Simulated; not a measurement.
Input (B3LYP-D3(BJ)/def2-TZVP):

Input:
```yaml
crystal:
  periodic: [false, false, false]
  atoms:
    - {symbol: Ge, position_ang: [-0.08002270, 0.60818517, -0.09251255]}
    - {symbol: Cl, position_ang: [1.78253939, -0.34687300, -0.61529721]}
    - {symbol: Cl, position_ang: [-1.59850745, -0.73860684, -0.82342897]}
    - {symbol: H, position_ang: [-0.15334670, 0.37625803, 1.53142335]}
basis:
  gaussian:
    orbitals: def2-TZVP
hamiltonian:
  xc: b3lyp
  dispersion: d3bj
magnetization: {spin_polarized: true, initial_magnetization: 1}
relax: {f_tol: 0.002, max_steps: 150}
```

Output:

```
WARN dft: RAYON_NUM_THREADS=1 ignored (pool sized by the plan → 1); use --threads N
Functional definition: B3LYP
integrals: 0.06 GiB planned
959 factors; their error is unknown
mean field: 0.80 GiB planned
mean field evaluation 1: about -81582.5121 eV, gradient 1.8e1 eV
mean field evaluation 2: about -81581.4158 eV, gradient 2.6e1 eV
mean field evaluation 4: about -81583.6196 eV, gradient 6.9e-1 eV
mean field evaluation 8: about -81583.9004 eV, gradient 1.0e-1 eV
mean field evaluation 16: about -81583.9005 eV, gradient 6.2e-5 eV
mean field -81583.90046187 eV, -2998.1530424200 hartree, gradient 6.2e-5 eV, S^2 0.753966; 0 other end points of the search recorded, 0 dependent functions left out
the calculation of the forces begins
reference -81583.90069778 eV, -2998.1530510892 hartree; 34, 33 occupied and 94, 95 virtual orbitals, 959 factors
relax step   1: F+E_penalty+E_count = -81584.10628008 eV  Δ(F+E_penalty+E_count) = +0.000e0 eV  max|allowed force component| = 1.272e0 eV/Å  Δτ_max = 0.0000 Å  (29 SCF iters, accepted)
these checks for a lower state are left out or cut short: starts, cluster_reference, orbital_swaps, neighbouring_geometries, increment
integrals: 0.06 GiB planned
959 factors; their error is unknown
mean field: 0.80 GiB planned
mean field -81583.98465747 eV, -2998.1561365511 hartree, gradient 1.7e-5 eV, S^2 0.752966; 0 other end points of the search recorded, 0 dependent functions left out
the calculation of the forces begins
reference -81583.98489370 eV, -2998.1561452323 hartree; 34, 33 occupied and 94, 95 virtual orbitals, 959 factors
relax step   2: F+E_penalty+E_count = -81584.18446889 eV  Δ(F+E_penalty+E_count) = -7.819e-2 eV  max|allowed force component| = 2.581e-1 eV/Å  Δτ_max = 0.1196 Å  (32 SCF iters, accepted)
these checks for a lower state are left out or cut short: starts, cluster_reference, orbital_swaps, neighbouring_geometries, increment
integrals: 0.06 GiB planned
959 factors; their error is unknown
mean field: 0.80 GiB planned
mean field -81583.99210097 eV, -2998.1564100945 hartree, gradient 4.5e-5 eV, S^2 0.752896; 0 other end points of the search recorded, 0 dependent functions left out
the calculation of the forces begins
reference -81583.99233710 eV, -2998.1564187724 hartree; 34, 33 occupied and 94, 95 virtual orbitals, 959 factors
relax step   3: F+E_penalty+E_count = -81584.19340629 eV  Δ(F+E_penalty+E_count) = -8.937e-3 eV  max|allowed force component| = 2.712e-2 eV/Å  Δτ_max = 0.0347 Å  (29 SCF iters, accepted)
these checks for a lower state are left out or cut short: starts, cluster_reference, orbital_swaps, neighbouring_geometries, increment
integrals: 0.06 GiB planned
959 factors; their error is unknown
mean field: 0.80 GiB planned
mean field evaluation 32: about -81583.9920 eV, gradient 5.9e-5 eV
mean field -81583.99200606 eV, -2998.1564066066 hartree, gradient 6.8e-5 eV, S^2 0.752891; 0 other end points of the search recorded, 0 dependent functions left out
the calculation of the forces begins
reference -81583.99224216 eV, -2998.1564152831 hartree; 34, 33 occupied and 94, 95 virtual orbitals, 959 factors
relax step   4: F+E_penalty+E_count = -81584.19348025 eV  Δ(F+E_penalty+E_count) = -7.396e-5 eV  max|allowed force component| = 6.255e-3 eV/Å  Δτ_max = 0.0022 Å  (23 SCF iters, accepted)
these checks for a lower state are left out or cut short: starts, cluster_reference, orbital_swaps, neighbouring_geometries, increment
integrals: 0.06 GiB planned
959 factors; their error is unknown
mean field: 0.80 GiB planned
mean field -81583.99199758 eV, -2998.1564062952 hartree, gradient 1.8e-5 eV, S^2 0.752888; 0 other end points of the search recorded, 0 dependent functions left out
the calculation of the forces begins
reference -81583.99223367 eV, -2998.1564149714 hartree; 34, 33 occupied and 94, 95 virtual orbitals, 959 factors
relax step   5: F+E_penalty+E_count = -81584.19348216 eV  Δ(F+E_penalty+E_count) = -1.905e-6 eV  max|allowed force component| = 8.346e-4 eV/Å  Δτ_max = 0.0003 Å  (22 SCF iters, accepted)
integrals: 0.06 GiB planned
959 factors; their error is unknown
mean field: 0.80 GiB planned
mean field -81583.99199758 eV, -2998.1564062952 hartree, gradient 1.8e-5 eV, S^2 0.752888; 1 other end points of the search recorded, 0 dependent functions left out
the calculation of the forces begins
reference -81583.99223367 eV, -2998.1564149714 hartree; 34, 33 occupied and 94, 95 virtual orbitals, 959 factors
Total energy: -81584.19371825 eV, -2998.1638193930 hartree
Atom 0 at    -0.074331     0.530698    -0.039376 Å, force     0.000133    -0.000835    -0.000314 eV/Å
Atom 1 at     1.836404    -0.323621    -0.631191 Å, force    -0.000308     0.000311     0.000084 eV/Å
Atom 2 at    -1.654023    -0.728095    -0.846235 Å, force     0.000203     0.000361     0.000111 eV/Å
Atom 3 at    -0.157387     0.419981     1.516987 Å, force    -0.000028     0.000162     0.000119 eV/Å
Dipole moment:    -0.049673     0.309097     0.224845 e Å
```
